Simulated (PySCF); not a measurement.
The numbers below are computed, except where a source is named.
## SiGeH3ClOF

The system: SiGeH3ClOF, a small molecule (built as: Ge site whose three back bonds go to OSiH3, F, Cl); neutral, doublet. The structure, one conformer, was relaxed in the gas phase by PBE0-D3(BJ)/def2-SVP. No frequency run checks that it is a minimum.

SMILES: [F][Ge]([Cl])[O][SiH3]

```xyz
8

Ge    1.093    1.312   -0.723
O    -0.383    0.516   -0.210
Si   -0.927   -1.036    0.117
F     2.391    0.363   -0.052
Cl    1.158    3.266    0.200
H    -1.511   -1.041    1.487
H    -1.974   -1.398   -0.881
H     0.200   -2.010    0.034
```
(Å; atoms numbered from 1)

EPR values by unrestricted B3LYP, IGLO-III on Cl F O Si, def2-TZVP-core on Ge, pcH-1 on H (-core: s and p functions uncontracted, three tight s functions added).

Question: Predict g and the largest hyperfine couplings. Where does the spin sit?

Answer: g = 1.9953, 2.0029, 2.0037. The spin sits on Ge1 (66 %, bonded to 1 Cl + 1 F + 1 O) by Mulliken populations.
```tsv
atom	isotope	isotropic (MHz)	dipolar, principal values (MHz)
Ge1	73Ge	-558.6	-39.0, 19.0, 20.0
F4	19F	249.2	-173.3, -170.0, 343.3
Cl5	35Cl	35.7	-37.4, -36.8, 74.2
O2	17O	-61.5	-39.7, 19.7, 20.0
H6	1H	16.6	-1.3, -0.6, 1.8
Si3	29Si	1.8	-3.1, 1.3, 1.9
```

Question: How do the isotropic couplings move with BHandHLYP?

Answer: Ge1 -558.6 to -587.0 MHz, F4 249.2 to 284.3 MHz, Cl5 35.7 to 37.4 MHz, O2 -61.5 to -65.8 MHz.

Hyperfine couplings lack scalar relativity, which matters from Cu on.

The 2 runs behind this took 4.7 min in all, one thread each of Arm Neoverse V1 on a shared host, launched as `OMP_NUM_THREADS=1 python cluster_run.py task.json out`.
